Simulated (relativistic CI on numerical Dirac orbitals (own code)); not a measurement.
**Electric-dipole lines of Cf57+**

Method of calculation: Dirac-Coulomb-Breit CI, KLI orbitals optimised for each configuration, QED by a radiative potential, unscaled Slater integrals (own radial code, finite nucleus).

Configuration list (outside the closed core [Ar] 3d10): 4s²4p⁶4d⁵, 4s²4p⁶4d⁴4f, 4s²4p⁵4d⁶, 4s4p⁶4d⁵4f, 4p⁶4d⁷, 4p⁵4d⁸, 4s²4p⁶4d³5s², 4s²4p⁶4d²4f5s², 4s4p⁶4d³4f5s². Double excitations out of closed p, d and f shells are left out; levels of such configurations are missing from the list, as are those of other unlisted configurations, and high levels can miss mixing partners.

| λ vac (nm) | Lower | Upper | A (s⁻¹) | E lower (10³ cm⁻¹) | E upper (10³ cm⁻¹) |
| --- | --- | --- | --- | --- | --- |
| 2.8539 | 4s²4p⁶4d⁵ ²D5/2 [1] | 4s²4p⁵4d⁶ ⁴D°5/2 [120] | 2.92e+11 | 0.0 | 3504.0 |
| 2.8743 | 4s²4p⁶4d⁵ ²D5/2 [1] | 4s²4p⁶4d⁴4f ²D°5/2 [113] | 8.47e+12 | 0.0 | 3479.1 |
| 2.8796 | 4s²4p⁶4d⁵ ²D5/2 [1] | 4s²4p⁶4d⁴4f ²D°3/2 [112] | 5.10e+12 | 0.0 | 3472.7 |
| 2.8918 | 4s²4p⁶4d⁵ ²D5/2 [1] | 4s²4p⁶4d⁴4f ⁴F°3/2 [106] | 9.95e+11 | 0.0 | 3458.0 |
| 2.8934 | 4s²4p⁶4d⁵ ²D5/2 [1] | 4s²4p⁵4d⁶ ²P°3/2 [105] | 1.19e+12 | 0.0 | 3456.2 |
| 2.9046 | 4s²4p⁶4d⁵ ²D5/2 [1] | 4s²4p⁶4d⁴4f ²F°7/2 [104] | 5.57e+12 | 0.0 | 3442.8 |
| 2.9088 | 4s²4p⁶4d⁵ ²D5/2 [1] | 4s²4p⁵4d⁶ ⁴D°5/2 [102] | 4.21e+11 | 0.0 | 3437.8 |
| 2.9252 | 4s²4p⁶4d⁵ ²D5/2 [1] | 4s²4p⁶4d⁴4f ⁴P°3/2 [100] | 5.52e+11 | 0.0 | 3418.6 |
| 2.9266 | 4s²4p⁶4d⁵ ²D5/2 [1] | 4s²4p⁵4d⁶ ⁴D°7/2 [98] | 1.29e+12 | 0.0 | 3416.9 |
| 2.9625 | 4s²4p⁶4d⁵ ²D5/2 [1] | 4s²4p⁵4d⁶ ⁴D°7/2 [93] | 5.65e+11 | 0.0 | 3375.6 |
| 3.0946 | 4s²4p⁶4d⁵ ⁶S5/2 [2] | 4s²4p⁶4d⁴4f ²D°5/2 [166] | 2.75e+11 | 572.1 | 3803.5 |
| 3.1276 | 4s²4p⁶4d⁵ ⁶S5/2 [2] | 4s²4p⁶4d⁴4f ⁴D°7/2 [162] | 1.15e+12 | 572.1 | 3769.4 |
| 3.1322 | 4s²4p⁶4d⁵ ²H11/2 [5] | 4s²4p⁶4d⁴4f ⁴I°9/2 [175] | 2.97e+11 | 639.2 | 3831.8 |
| 3.1532 | 4s²4p⁶4d⁵ ²H11/2 [5] | 4s²4p⁶4d⁴4f ²G°9/2 [168] | 2.21e+11 | 639.2 | 3810.6 |
| 3.1549 | 4s²4p⁶4d⁵ ⁴D3/2 [4] | 4s²4p⁶4d⁴4f ²P°3/2 [167] | 8.40e+11 | 638.4 | 3808.1 |
| 3.1659 | 4s²4p⁶4d⁵ ⁴G7/2 [3] | 4s²4p⁶4d⁴4f ²G°9/2 [164] | 2.28e+11 | 629.2 | 3787.9 |
| 3.1760 | 4s²4p⁶4d⁵ ²H11/2 [5] | 4s²4p⁶4d⁴4f ²G°9/2 [164] | 6.35e+11 | 639.2 | 3787.9 |
| 3.1813 | 4s²4p⁶4d⁵ ²H11/2 [5] | 4s²4p⁶4d⁴4f ²H°9/2 [163] | 2.45e+11 | 639.2 | 3782.6 |
| 3.1845 | 4s²4p⁶4d⁵ ⁴G7/2 [3] | 4s²4p⁶4d⁴4f ⁴D°7/2 [162] | 5.34e+11 | 629.2 | 3769.4 |
| 3.2032 | 4s²4p⁶4d⁵ ²G9/2 [6] | 4s²4p⁶4d⁴4f ²G°9/2 [164] | 3.55e+11 | 666.0 | 3787.9 |
| 3.2283 | 4s²4p⁶4d⁵ ²F7/2 [8] | 4s²4p⁶4d⁴4f ²D°5/2 [166] | 6.13e+11 | 705.9 | 3803.5 |
| 3.4585 | 4s²4p⁶4d⁵ ²G9/2 [6] | 4s²4p⁵4d⁶ ⁴F°7/2 [126] | 5.65e+11 | 666.0 | 3557.4 |
| 3.4622 | 4s²4p⁶4d⁵ ²H11/2 [5] | 4s²4p⁵4d⁶ ²G°9/2 [124] | 7.16e+11 | 639.2 | 3527.5 |
| 3.4630 | 4s²4p⁶4d⁵ ⁴G7/2 [3] | 4s²4p⁵4d⁶ ²D°5/2 [122] | 3.17e+11 | 629.2 | 3516.9 |
| 3.4791 | 4s²4p⁶4d⁵ ²F7/2 [8] | 4s²4p⁵4d⁶ ²F°5/2 [131] | 5.93e+11 | 705.9 | 3580.2 |
| 3.4834 | 4s²4p⁶4d⁵ ⁶S5/2 [2] | 4s²4p⁶4d⁴4f ²F°7/2 [104] | 1.50e+11 | 572.1 | 3442.8 |
| 3.4936 | 4s²4p⁶4d⁵ ²H11/2 [5] | 4s²4p⁵4d⁶ ²H°11/2 [118] | 4.49e+11 | 639.2 | 3501.6 |
| 3.5027 | 4s²4p⁶4d⁵ ²F7/2 [8] | 4s²4p⁵4d⁶ ²F°7/2 [127] | 5.20e+11 | 705.9 | 3560.8 |
| 3.5082 | 4s²4p⁶4d⁵ ²D5/2 [7] | 4s²4p⁵4d⁶ ²D°5/2 [125] | 3.37e+11 | 686.3 | 3536.7 |
| 3.5129 | 4s²4p⁶4d⁵ ²D5/2 [1] | 4s²4p⁵4d⁶ ²P°3/2 [47] | 4.58e+11 | 0.0 | 2846.6 |
| 3.5130 | 4s²4p⁶4d⁵ ⁶S5/2 [2] | 4s²4p⁶4d⁴4f ⁴P°3/2 [100] | 4.08e+11 | 572.1 | 3418.6 |
| 3.5146 | 4s²4p⁶4d⁵ ²H11/2 [5] | 4s²4p⁵4d⁶ ²H°11/2 [114] | 1.74e+11 | 639.2 | 3484.5 |
| 3.5163 | 4s²4p⁶4d⁵ ²G9/2 [6] | 4s²4p⁵4d⁶ ²G°9/2 [121] | 5.32e+11 | 666.0 | 3509.9 |
| 3.5229 | 4s²4p⁶4d⁵ ⁶S5/2 [2] | 4s²4p⁵4d⁶ ⁶P°5/2 [95] | 4.89e+11 | 572.1 | 3410.6 |
| 3.5281 | 4s²4p⁶4d⁵ ⁴G7/2 [3] | 4s²4p⁵4d⁶ ⁴F°7/2 [110] | 5.13e+11 | 629.2 | 3463.6 |
| 3.5336 | 4s²4p⁶4d⁵ ²D5/2 [1] | 4s²4p⁵4d⁶ ²D°5/2 [46] | 4.76e+11 | 0.0 | 2829.9 |
| 3.5369 | 4s²4p⁶4d⁵ ²D5/2 [1] | 4s²4p⁵4d⁶ ⁴D°7/2 [45] | 2.66e+11 | 0.0 | 2827.3 |
| 3.5670 | 4s²4p⁶4d⁵ ⁶S5/2 [2] | 4s²4p⁵4d⁶ ⁴D°7/2 [93] | 4.61e+11 | 572.1 | 3375.6 |
| 3.5704 | 4s²4p⁶4d⁵ ²D5/2 [7] | 4s²4p⁵4d⁶ ²F°7/2 [115] | 3.03e+11 | 686.3 | 3487.1 |
| 3.5864 | 4s²4p⁶4d⁵ ⁴G7/2 [3] | 4s²4p⁵4d⁶ ⁴F°9/2 [99] | 1.70e+11 | 629.2 | 3417.5 |
| 3.5943 | 4s²4p⁶4d⁵ ⁴G7/2 [3] | 4s²4p⁵4d⁶ ²G°9/2 [96] | 3.69e+11 | 629.2 | 3411.4 |
| 3.6014 | 4s²4p⁶4d⁵ ²H11/2 [5] | 4s²4p⁵4d⁶ ²I°13/2 [97] | 4.70e+11 | 639.2 | 3415.9 |
| 3.6022 | 4s²4p⁶4d⁵ ²G9/2 [6] | 4s²4p⁶4d⁴4f ²H°11/2 [103] | 5.38e+11 | 666.0 | 3442.1 |
| 3.6286 | 4s²4p⁶4d⁵ ²F7/2 [8] | 4s²4p⁵4d⁶ ²G°9/2 [108] | 2.91e+11 | 705.9 | 3461.8 |
| 3.6299 | 4s²4p⁶4d⁵ ²D5/2 [1] | 4s²4p⁵4d⁶ ⁴D°7/2 [43] | 2.27e+11 | 0.0 | 2754.9 |

Terms are leading LS components. Brackets give the number of a level in order of energy, since labels repeat. The list gives strong lines, with weight on those to low levels, without lines whose two gauges differ by over a factor of 2.5, among the lowest 200 of 1946 levels, so that lines to higher ones, which can be the strongest, are missing. Levels whose partners in the same complex of configurations lie outside the list can be far off, and so can their lines. Rates are taken at the computed energies, electric ones in the length gauge.

At this charge energies of transitions that change n are usually good to better than 1 %, and those within a shell (Δn = 0) to a few per cent.

LS names give the leading component of a level, which can be under half, so a name can repeat, a term be missing and a line seem to break the LS rules.

The run behind this needed 1.2 s of wall time on one thread of Intel Xeon Platinum 8488C (Sapphire Rapids). The host was shared, so the time is rough.
